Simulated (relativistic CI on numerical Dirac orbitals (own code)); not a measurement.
# Level scheme of Md⁺

Calculated at this level of theory: Dirac-Coulomb-Breit CI, KLI orbitals optimised for each configuration, model QED (radiative potential, 1s self-energy scaled to tabulated hydrogen-like ionisation energies), valence Slater integrals scaled by 0.85, P86 correlation estimate, and configurations built on the next ion tied to the tabulated ionisation energy (semi-empirical) (own radial code, finite nucleus).

Configurations in the expansion (outside the closed core [Rn]): 5f13 7s, 5f13 6d, 5f13 7p, 5f13 7d, 5f13 8s, 5f13 6f, 5f13 7f, 5f14, 5f12 7s2, 5f12 7s 6d, 5f12 6d2, 5f11 7s 6d2, 5f12 6d 7p, 5f12 7s 7p, 5f13 8p, 5f13 9s, 5f13 8d, 5f13 9p, 5f13 5g, 5f12 7p2, 5f11 7s2 6d, 5f13 9d, 5f12 7s 8p, 5f12 6d 7d. Levels of other configurations are missing.

```
No.        Configuration  Term  J  E (eV)   %  Landé g        jj configuration (%)
 41  5f12(3H) 7s<2H> 6d‡    3I  6  4.5514  28    1.083       5f7/2^6 7s 6d3/2 (65)
 42  5f12(3F) 7s<2F> 6d‡    3G  4  4.5530  25    1.061       5f7/2^6 7s 6d3/2 (70)
 43            5f12 7s2‡    3F  3  4.5661  39    1.165        5f5/2^5 5f7/2^7 (39)
 44  5f12(3H) 7s<2H> 6d‡    3G  5  4.5670  26    1.140       5f7/2^6 7s 6d3/2 (67)
 45  5f12(3H) 7s<2H> 6d‡    3I  7  4.5862  42    1.173       5f7/2^6 7s 6d5/2 (84)
 46            5f12 7s2‡    3F  3  4.6001  53    1.142        5f5/2^5 5f7/2^7 (53)
 47  5f12(3H) 7s<2H> 6d‡    3F  3  4.7287  32    0.979       5f7/2^6 7s 6d5/2 (58)
 48  5f12(3F) 7s<4F> 6d‡    5G  6  4.7311  45    1.224       5f7/2^6 7s 6d5/2 (76)
 49  5f12(3H) 7s<4H> 6d‡    3K  8  4.7976  82    1.126       5f7/2^6 7s 6d5/2 (72)
 50  5f12(3H) 7s<2H> 6d‡    3H  5  4.8747  28    1.117       5f7/2^6 7s 6d5/2 (64)
 51  5f12(3H) 7s<4H> 6d‡    3F  4  4.8997  27    1.081       5f7/2^6 7s 6d5/2 (66)
 52              5f13 6d   3P°  0  4.9142  99           5f5/2^5 5f7/2^8 6d5/2 (99)
 53  5f12(1G) 7s<2G> 6d‡    3D  1  4.9263  61    0.711       5f7/2^6 7s 6d5/2 (83)
 54  5f12(1G) 7s<2G> 6d‡    3H  5  4.9571  23    1.064       5f7/2^6 7s 6d5/2 (75)
 55  5f12(3H) 7s<4H> 6d‡    3H  6  4.9617  40    1.133       5f7/2^6 7s 6d5/2 (67)
 56  5f12(3H) 7s<2H> 6d‡    3I  7  4.9855  56    1.171       5f7/2^6 7s 6d5/2 (73)
 57  5f12(1G) 7s<2G> 6d‡    3D  2  5.0292  28    1.157       5f7/2^6 7s 6d5/2 (81)
 58  5f12(3H) 7s<2H> 6d‡    3G  4  5.0608  31    1.091       5f7/2^6 7s 6d5/2 (66)
 59  5f12(3H) 7s<4H> 6d‡    3I  7  5.1017  49    1.185       5f7/2^6 7s 6d5/2 (84)
 60  5f12(3H) 7s<4H> 6d‡    3H  6  5.1061  64    1.134       5f7/2^6 7s 6d5/2 (67)
 61  5f12(3H) 7s<4H> 7p‡   5G°  6  5.1445  51    1.235       5f7/2^6 7s 7p1/2 (91)
 62  5f12(3F) 7s<4F> 6d‡    5P  3  5.1445  23    1.245       5f7/2^6 7s 6d5/2 (74)
 63              5f13 6d   3H°  4  5.1477  88    0.822  5f5/2^5 5f7/2^8 6d3/2 (92)
 64  5f12(3H) 7s<4H> 6d‡    3G  5  5.1718  46    1.203       5f7/2^6 7s 6d5/2 (51)
 65  5f12(3H) 7s<2H> 6d‡    3F  4  5.1955  29    1.254       5f7/2^6 7s 6d5/2 (51)
 66              5f13 6d   3D°  1  5.3130  69    0.780  5f5/2^5 5f7/2^8 6d5/2 (92)
 67              5f13 6d   1D°  2  5.3311  45    1.021  5f5/2^5 5f7/2^8 6d3/2 (79)
 68  5f12(3F) 7s<4F> 6d‡    3G  5  5.3806  47    1.111       5f7/2^6 7s 6d5/2 (69)
 69              5f13 7p    3G  3  5.3838  66    0.829  5f5/2^5 5f7/2^8 7p1/2 (87)
 70              5f13 6d   3H°  5  5.3937  46    1.034  5f5/2^5 5f7/2^8 6d5/2 (98)
 71  5f12(3H) 7s<2H> 7p‡   3I°  6  5.4103  31    1.102       5f7/2^6 7s 7p1/2 (82)
 72              5f13 7p    1D  2  5.4106  23    1.022  5f5/2^5 5f7/2^8 7p1/2 (50)
 73              5f13 7p    3F  2  5.4159  16    1.049  5f5/2^5 5f7/2^8 7p1/2 (40)
 74  5f12(3H) 7s<4H> 7p‡   3I°  7  5.4462  33    1.192       5f7/2^6 7s 7p1/2 (82)
 75  5f12(3F) 7s<2F> 6d‡    3H  6  5.4510  46    1.096       5f7/2^6 7s 6d5/2 (70)
 76  5f12(3F) 7s<2F> 6d‡    3D  3  5.4553  30    1.114       5f7/2^6 7s 6d5/2 (50)
 77  5f12(3F) 7s<4F> 6d‡    3F  4  5.4624  41    1.143       5f7/2^6 7s 6d5/2 (64)
 78  5f12(3H) 7s<2H> 7p‡   3G°  5  5.5137  32    1.146       5f7/2^6 7s 7p1/2 (80)
 79              5f13 6d   3F°  2  5.5340  67    0.830  5f5/2^5 5f7/2^8 6d5/2 (80)
 80          5f12 7s 7p‡   3G°  4  5.6084  21    1.199       5f7/2^6 7s 7p1/2 (96)
 81              5f13 6d   3G°  3  5.6416  41    0.921  5f5/2^5 5f7/2^8 6d3/2 (89)
 82  5f12(1D) 7s<2D> 6d‡    3D  1  5.6483  50    0.553       5f7/2^6 7s 6d3/2 (60)
 83  5f12(1D) 7s<2D> 6d‡    3F  2  5.6759  26    0.839       5f7/2^6 7s 6d3/2 (57)
 84              5f13 6d   3G°  3  5.6953  46    0.933  5f5/2^5 5f7/2^8 6d5/2 (90)
 85  5f12(1D) 7s<2D> 6d‡    3F  3  5.7151  28    1.022       5f7/2^6 7s 6d3/2 (49)
```

Energies count from the lowest computed level; ° marks odd parity. Percentages are summed over parent terms; the parents shown are those of the largest component, closed shells are left out there, and <> holds an intermediate term. Filled j subshells are mostly left out of the jj labels. ‡ marks configurations that were not tied to measured data.

The mean weight of the leading LS term, summed over parents, in these 45 levels is 43 %, and that of the leading jj configuration (from the same eigenvectors) 72 %, so jj coupling describes them better and the LS labels are nominal.

Configurations that consist of the next ion and one excited electron were tied to the tabulated ionisation energy; Rydberg ones are usually within 1,000 to 3,000 cm⁻¹ and the lowest ones within about 6,000 (9,000 in d shells), while levels on excited terms of the next ion carry the error of that term, and the other configurations can be misplaced by 10,000 cm⁻¹ or more. Rates follow the energies as ν³ (E1, M1) or ν⁵ (E2), so rates, branching and lifetimes can be off by large factors. The fine structure of a lone outer electron comes out too small, for d and f at times inverted, and misplaced configurations move strength between like terms.

LS names give the leading component of a level, which can be under half, so a name can repeat, a term be missing and a line seem to break the LS rules.

The calculation behind this took 34 s on one thread (processor not recorded).
